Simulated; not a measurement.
Ideal-gas functions of C₃H₄SSi (`C#C[SiH]1CS1`) at 400 K and 1 bar, from a frequency run at PBE0-D4/def2-TZVP.

Molar mass 100.22 g/mol, point group C1 (symmetry number 1), electronic degeneracy 1, moments of inertia 63.171, 269.449, 286.57 u Å². Harmonic wavenumbers (cm⁻¹, unscaled): 120, 138, 317, 328, 514, 569, 610, 651, 733, 738, 763, 808, 864, 961, 1009, 1419, 2162, 2281, 3126, 3212, 3464.

Use S(trans) = R[1.5 ln M + 2.5 ln T − 1.1517]; rotational temperatures θ = 24.2544 K / I; S(rot) = R[ln(√π/σ · √(T³/θAθBθC)) + 1.5]; for each mode x = 1.438777 ν̃/T, S = R[x/(eˣ − 1) − ln(1 − e⁻ˣ)] and H = RT x/(eˣ − 1); 1 cm⁻¹ = 0.0119627 kJ/mol; R = 8.31446 J/(mol·K).

Question: By hand: the entropy, in J/(mol·K).

Answer: Translation 172.4. Rotation: θ = 0.3839, 0.09, 0.0846 K, giving 116.2. Vibration, mode by mode: 15.36, 14.22, 7.66, 7.41, 4.30, 3.67, 3.27, 2.91, 2.31, 2.28, 2.12, 1.87, 1.59, 1.20, 1.05, 0.31, 0.03, 0.02, 0.00, 0.00, 0.00, in all 71.6. Electronic 0.0. Sum 360.2 J/(mol·K).

Question: By hand: H − E and G − E in kJ/mol, counted from the electronic energy.

Answer: Zero-point energy ½ × 24787 × 0.0119627 = 148.3; thermal vibration 16.5; translation, rotation and pV give 4 RT = 13.3. H − E = 178.1 kJ/mol, and G − E = 178.1 − 400 × 360.2/1000 = 34.0 kJ/mol.

Vibration gives 20 % of the entropy, 29.6 J/(mol·K) of it from the modes under 150 cm⁻¹: soft modes count most, and the harmonic formula is weakest for them. The sum counts one conformer and one mirror image; others add a mixing term.

Wall times of runs on this molecule (9 atoms): PBE0-D4/def2-TZVP relaxation, 2 min; PBE0-D4/def2-TZVP vibrational analysis, 11 min. They ran on 2 threads of AMD EPYC 7571. The hosts were shared, so the times are rough. The program was a development build.
